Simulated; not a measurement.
The numbers below are computed, except where a source is named.
All-electron atom: the nickel ion Ni22+ in [He] 2s2 2p1.5 3s0.5 (fractional occupations, a model configuration).

Code: a radial shooting solver on a logarithmic mesh with Libxc functionals. Model: Dirac Kohn-Sham, PBEsol, spin-unpolarised, spherical densities, point nucleus; open shells fill j = l - 1/2 first.

Energy parts (eV):
| part | energy |
|---|---|
| total | -29320.930 |
| kinetic | 29967.526 |
| electron-nucleus | -61505.348 |
| Hartree | 2957.239 |
| exchange-correlation | -740.347 |

Orbitals (lengths in bohr, moments of r in powers of bohr; r(max) is where P^2 peaks):
orbital  occ.  eigenvalue (eV)      <r>   r(max)  <1/r>  small-component weight
1s1/2       2        -9533.056  0.05388  0.03537  28.16                1.02e-02
2s1/2       2        -2059.853   0.2275   0.1956  6.603                2.24e-03
2p1/2     1.5        -1981.590   0.1940   0.1531  6.542                2.20e-03
2p3/2       0        -1960.144   0.1967   0.1555  6.411                2.17e-03
3s1/2     0.5        -849.2091   0.5390   0.5148  2.763                8.88e-04
3p1/2       0        -823.4166   0.5118   0.4850  2.734                8.72e-04
3p3/2       0        -817.7107   0.5157   0.4891  2.698                8.65e-04
4s1/2       0        -460.0738   0.9832    1.000  1.516                4.78e-04

The highest occupied level is 3s1/2 at -849.21 eV. The configuration is held as typed, so some empty levels lie below it. The density falls to 0.001 e/bohr^3 at r = 1.14 bohr.

Time and hardware: the calculation behind this needed 0.07 s of wall time on one thread (processor not recorded).
